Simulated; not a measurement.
Reactions of CH$_{8}$GeSSi (`[CH3][GeH]([SiH3])[SH]`).

Gas-phase electronic energies from the program, PBE0-D4/def2-TZVP geometries. CCSD(T)/CBS adds triple-zeta CCSD(T) − MP2 to the extrapolated MP2 energy (def2 sets, frozen cores). This one scheme is used for every species, atoms too. Functionals use def2-TZVPP. Open shells (•) are unrestricted, without spin–orbit coupling. Spin–orbit coupling would lower the free atoms: a little for C, S, Si; clearly for Ge. For Ga, Ge outer-core shells are correlated without core-valence functions, so the limit isn't a true one: a few kJ/mol of doubt a bond, and 10 to 20 or more in all where bonds break to atoms. Scalar relativity is left out up to krypton. Each species was taken in one conformer, which may not be the lowest.

| reaction | CCSD(T)/CBS(def2) (kcal/mol) |
| --- | --- |
| `[CH3][GeH]([SiH3])[SH]` + H–F → `[CH3][GeH]([F])[SiH3]` + H₂S | ? |
| `[CH3][GeH]([SiH3])[SH]` + `[F][AlH][SH]` → `C[S][AlH][F]` + `[SiH3][GeH2][SH]` | 13.8 |
| `[CH3][GeH]([SiH3])[SH]` + `OB(O)O` → `OB(O)O[SiH3]` + `[CH3][GeH2][SH]` | ? |
| `[CH3][GeH]([SiH3])[SH]` + HCl → `[CH3][GeH]([SH])[Cl]` + SiH₄ | -15.8 |
| `[CH3][GeH]([SiH3])[SH]` + HCl → `[CH3][GeH]([SiH3])[Cl]` + H₂S | -6.9 |
| `[CH3][GeH]([SiH3])[SH]` + NH₃ → `[CH3][GeH]([NH2])[SH]` + SiH₄ | 2.0 |
| `[CH3][GeH]([SiH3])[SH]` + `[CH3][GaH][SiH3]` → `[CH3][Ga]([SiH3])[GeH]([CH3])[SiH3]` + H₂S | -0.1 |
| `[CH3][GeH]([SiH3])[SH]` → `C[SiH2][GeH2][SH]` | -1.7 |
| `[CH3][GeH]([SiH3])[SH]` + H₂O → `[OH][GeH]([SiH3])[SH]` + CH₄ | -10.3 |
| `[CH3][GeH]([SiH3])[SH]` → C• + Ge• + 8 H• + S• + Si• | ? |

(1) Fill in the missing values. (An estimate is asked.)

Largest T1 diagnostic: 0.012, for `[CH3][GaH][SiH3]`.

Answers

(1) The calculation gave: `[CH3][GeH]([SiH3])[SH]` + H–F → `[CH3][GeH]([F])[SiH3]` + H₂S: -1.2 kcal/mol; `[CH3][GeH]([SiH3])[SH]` + `OB(O)O` → `OB(O)O[SiH3]` + `[CH3][GeH2][SH]`: -16.6 kcal/mol; `[CH3][GeH]([SiH3])[SH]` → C• + Ge• + 8 H• + S• + Si•: +896.9 kcal/mol.

Wall-clock times of runs on species here (2 to 19 atoms): PBE0-D4/def2-TZVPP single point (22 runs), 0.15 to 5.5 s each on 2 to 4 threads, plus one NVIDIA H100 GPU for one of the runs; PBE0-D4/def2-TZVP vibrational analysis (16 runs), 0.8 s to 3.1 min each on 2 to 4 threads, plus one NVIDIA H100 GPU for one of the runs. They ran on various AMD EPYC, Arm Neoverse and Intel Xeon processors (where recorded). Some hosts and some GPUs were shared with other jobs. The program was a development build.
